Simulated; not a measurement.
Values are calculated unless marked as measured or tabulated.
How relativity changes the ionisation of the californium ion Cf77+ ([Ar] 3d3) to Cf78+ ([Ar] 3d2). Spin-unpolarised spherical Kohn-Sham, PBE, point nucleus unless stated (finite: rms radius 5.8435 fm), a radial shooting solver on a logarithmic mesh with Libxc functionals. A level marked "c x" has the speed of light scaled by that factor and shares open shells by 2j + 1; other Dirac levels either fill j = l - 1/2 first or share by 2j + 1.

| level | E(Cf77+) (hartree) | E(Cf78+) (hartree) | IE (eV) | HOMO | <r> HOMO (bohr) |
|---|---|---|---|---|---|
| non-rel. | -22901.5745 | -22531.6114 | 10067.2 | 3d | 0.1219 |
| scalar-rel. | -25884.3464 | -25510.0387 | 10185.4 | 3d | 0.1188 |
| scalar-rel., finite nucleus | -25851.8062 | -25477.4844 | 10185.8 | 3d | 0.1188 |
| Dirac, 2j+1 shares | -26039.4263 | -25665.1944 | 10183.4 | 3d5/2 | 0.1207 |
| Dirac, low j first | -26058.3618 | -25677.9962 | 10350.3 | 3d3/2 | 0.1158 |
| Dirac, 2j+1 shares, finite nucleus | -26006.0931 | -25631.8449 | 10183.8 | 3d5/2 | 0.1207 |
| Dirac, c x 2 | -23516.4787 | -23145.3892 | 10097.9 | 3d5/2 | 0.1215 |
| Dirac, c x 5 | -22994.8560 | -22624.7112 | 10072.2 | 3d5/2 | 0.1218 |
| Dirac, c x 100 | -22901.8054 | -22531.8419 | 10067.2 | 3d5/2 | 0.1219 |

NIST Atomic Spectra Database: 10330 eV (theoretical). The relativistic part of the total energy of Cf77+ is -3105 hartree (Dirac, 2j+1 shares, finite nucleus), 14 % of the non-relativistic value. Spin polarisation and multiplet splitting of open shells are left out at every level.

Beside tabulated values, note that relativity, absent from the non-relativistic runs, is large for the heavy elements, and spin-unpolarised runs miss the spin-polarisation part of the exchange energy of open shells, and scalar-relativistic runs lack spin-orbit coupling.

Run times: 18 timed runs behind this needed 0.06 to 0.1 s of wall time each (median 0.08 s), on one thread (processor not recorded).
